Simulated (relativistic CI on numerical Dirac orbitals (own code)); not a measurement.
# Forbidden transitions in Mt⁸⁰⁺

Calculated at this level of theory: Dirac-Coulomb-Breit CI, separate exchange-only KLI orbitals for each configuration, model QED (radiative potential, 1s self-energy scaled to tabulated hydrogen-like ionisation energies), unscaled Slater integrals (own radial code, finite nucleus).

Configurations in the expansion (outside the closed core [Ar]): 3d10 4s, 3d10 4p, 3d10 4d, 3d10 4f, 3d10 5s, 3d10 5p, 3d10 5d, 3d10 5f, 3d9 4s2, 3d10 5g, 3d9 4p2, 3d8 4s 4p2, 3d10 6s, 3d9 4p 4d, 3d9 4s 4p, 3d10 6p. Levels of other configurations are missing.

```tsv
λ vac (Å)	Lower	Upper	Type	A (s⁻¹)	E lower (Ry)	E upper (Ry)
2.1936	3d10 4p 2P°_3/2 [3]	3d9 4p 4d 2P°_1/2 [166]	E2	1.10e+11	75.991	491.415
2.1966	3d10 4p 2P°_3/2 [3]	3d9 4p 4d 2F°_5/2 [163]	E2	7.89e+10	75.991	490.854
2.2024	3d10 4p 2P°_1/2 [2]	3d9 4p 4d 4F°_5/2 [95]	E2	8.41e+10	14.631	428.387
2.2028	3d10 4p 2P°_3/2 [3]	3d9 4p 4d 4P°_1/2 [160]	E2	3.48e+10	75.991	489.679
2.2064	3d10 4p 2P°_3/2 [3]	3d9 4p 4d 4F°_7/2 [156]	E2	1.03e+11	75.991	489.002
2.3665	3d10 4p 2P°_3/2 [3]	3d9 4p 4d 2P°_3/2 [138]	E2	3.90e+11	75.991	461.062
2.3718	3d10 4p 2P°_3/2 [3]	3d9 4p 4d 2P°_1/2 [134]	E2	3.36e+11	75.991	460.202
2.3760	3d10 4p 2P°_1/2 [2]	3d9 4p 4d 2F°_5/2 [78]	E2	4.57e+11	14.631	398.168
2.3769	3d10 4p 2P°_1/2 [2]	3d9 4p 4d 2P°_3/2 [76]	E2	4.77e+11	14.631	398.009
2.3774	3d10 4p 2P°_3/2 [3]	3d9 4p 4d 2P°_1/2 [130]	E2	1.54e+11	75.991	459.291
2.3785	3d10 4p 2P°_3/2 [3]	3d9 4p 4d 2D°_5/2 [128]	E2	3.17e+11	75.991	459.112
2.3819	3d10 4p 2P°_3/2 [3]	3d9 4p 4d 2F°_7/2 [122]	E2	2.22e+11	75.991	458.574
2.4602	3d10 4p 2P°_1/2 [2]	3d9 4p 4d 4F°_5/2 [58]	E2	7.54e+10	14.631	385.040
2.4629	3d10 4p 2P°_1/2 [2]	3d9 4p 4d 4D°_3/2 [56]	E2	4.73e+10	14.631	384.634
2.4651	3d10 4p 2P°_1/2 [2]	3d9 4p 4d 4P°_1/2 [55]	M1	4.12e+09	14.631	384.300
2.9732	3d10 4s 2S_1/2 [1]	3d9 4s2 2D_3/2 [23]	E2	9.65e+10	0.000	306.497
2.9805	3d10 4p 2P°_1/2 [2]	3d9 4s 4p 2F°_5/2 [25]	E2	7.87e+10	14.631	320.373
2.9832	3d10 4p 2P°_3/2 [3]	3d9 4s 4p 4D°_5/2 [51]	E2	3.62e+10	75.991	381.460
2.9855	3d10 4p 2P°_3/2 [3]	3d9 4s 4p 2F°_7/2 [50]	E2	7.97e+10	75.991	381.218
3.3036	3d10 4s 2S_1/2 [1]	3d9 4s2 2D_5/2 [13]	E2	7.47e+10	0.000	275.838
3.3102	3d10 4p 2P°_1/2 [2]	3d9 4s 4p 2P°_3/2 [20]	E2	9.15e+10	14.631	289.926
3.3115	3d10 4p 2P°_1/2 [2]	3d9 4s 4p 2F°_5/2 [19]	E2	6.74e+10	14.631	289.815
3.3154	3d10 4p 2P°_3/2 [3]	3d9 4s 4p 4D°_7/2 [34]	E2	3.95e+10	75.991	350.848
3.3167	3d10 4p 2P°_3/2 [3]	3d9 4s 4p 2D°_5/2 [32]	E2	4.75e+10	75.991	350.744
3.3257	3d10 4p 2P°_1/2 [2]	3d9 4s 4p 4D°_5/2 [16]	E2	2.44e+10	14.631	288.640
8.4112	3d9 4s 4p 4F°_9/2 [31]	3d9 4p 4d 4G°_11/2 [121]	E2	5.10e+09	350.186	458.526
8.4339	3d9 4s 4p 2F°_7/2 [50]	3d9 4p 4d 4G°_9/2 [157]	E2	3.83e+09	381.218	489.266
8.4529	3d9 4s 4p 4D°_5/2 [51]	3d9 4p 4d 4G°_9/2 [157]	E2	1.32e+10	381.460	489.266
8.4629	3d9 4s 4p 4D°_7/2 [34]	3d9 4p 4d 4G°_11/2 [121]	E2	1.21e+10	350.848	458.526
8.4709	3d9 4s 4p 2D°_5/2 [32]	3d9 4p 4d 4F°_9/2 [120]	E2	9.41e+09	350.744	458.320
8.4880	3d9 4s 4p 2F°_7/2 [50]	3d9 4p 4d 2H°_11/2 [155]	E2	1.70e+10	381.218	488.577
8.4924	3d9 4s 4p 4F°_9/2 [31]	3d9 4p 4d 4H°_13/2 [117]	E2	1.70e+10	350.186	457.490
9.4530	3d9 4s 4p 4D°_5/2 [16]	3d9 4p 4d 4F°_5/2 [58]	E2	4.17e+09	288.640	385.040
9.4861	3d9 4s 4p 4D°_5/2 [16]	3d9 4p 4d 2H°_9/2 [57]	E2	2.72e+09	288.640	384.703
9.5104	3d9 4s 4p 4F°_3/2 [24]	3d9 4p 4d 4H°_7/2 [81]	E2	4.96e+09	319.324	415.142
9.5261	3d9 4s 4p 4D°_5/2 [16]	3d9 4p 4d 4P°_1/2 [55]	E2	5.20e+09	288.640	384.300
9.5917	3d9 4s 4p 2F°_7/2 [18]	3d9 4p 4d 2H°_9/2 [57]	E2	2.65e+09	289.697	384.703
9.6036	3d9 4s 4p 2F°_5/2 [19]	3d9 4p 4d 2H°_9/2 [57]	E2	3.46e+09	289.815	384.703
9.6157	3d9 4s 4p 2F°_5/2 [25]	3d9 4p 4d 4H°_7/2 [81]	E2	3.00e+09	320.373	415.142
9.6446	3d9 4s 4p 2F°_5/2 [19]	3d9 4p 4d 4P°_1/2 [55]	E2	3.38e+09	289.815	384.300
14.977	3d9 4s 4p 2F°_5/2 [25]	3d9 4s 4p 2F°_7/2 [50]	M1	2.35e+09	320.373	381.218
15.065	3d9 4s 4p 2F°_7/2 [18]	3d9 4s 4p 4F°_9/2 [31]	M1	2.32e+09	289.697	350.186
15.097	3d9 4p 4d 2H°_9/2 [93]	3d9 4p 4d 2H°_11/2 [155]	M1	2.37e+09	428.218	488.577
15.115	3d9 4p 4d 2G°_9/2 [79]	3d9 4p 4d 4G°_11/2 [121]	M1	1.99e+09	398.236	458.526
15.186	3d9 4p 4d 2H°_11/2 [71]	3d9 4p 4d 4H°_13/2 [117]	M1	2.34e+09	397.483	457.490
```

Terms are leading LS components. Brackets give the number of a level in order of energy, since labels repeat. The list gives strong lines, with weight on those to low levels, among the lowest 168 of 379 levels, so that lines to higher ones, which can be the strongest, are missing. Levels whose partners in the same complex of configurations lie outside the list can be far off, and so can their lines. Rates are taken at the computed energies, electric ones in the length gauge.

At this charge energies of transitions that change n are usually good to better than 1 %, and those within a shell (Δn = 0) to a few per cent.

LS names give the leading component of a level, which can be under half, so a name can repeat, a term be missing and a line seem to break the LS rules.

Timing: the run behind this took 1 s of wall time on one thread (processor not recorded).
